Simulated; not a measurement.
Question: The mean radii <r> (bohr) of the occupied orbitals of an atom or ion are listed with their occupations. Calculated with a radial shooting solver on a logarithmic mesh with Libxc functionals: scalar-relativistic Kohn-Sham, PBE, spin-unpolarised, spherical densities, point nucleus.

orbital  occ.      <r>
1s          2  0.01176
2s          2  0.04936
2p          6  0.04748
3s          2   0.1276
3p          6   0.1342
3d         10   0.1226
4s          2   0.2711
4p          6   0.2949
4d         10   0.3015
4f         14   0.2858

Name the element and its charge.

Answer: Z = 101, mendelevium, charge +41: Md41+ in [Kr] 4d10 4f14. The 1s radius gives Z: for a bare nucleus <r> = (2 gamma + 1)/(2Z) with gamma = sqrt(1 - (Z/c)^2), 0.01164 bohr for Z = 101, and screening makes it slightly larger (0.01176 here). The occupations add up to 60, and the charge is Z minus that.

The run behind this took 0.13 s (wall time) on one thread (processor not recorded).
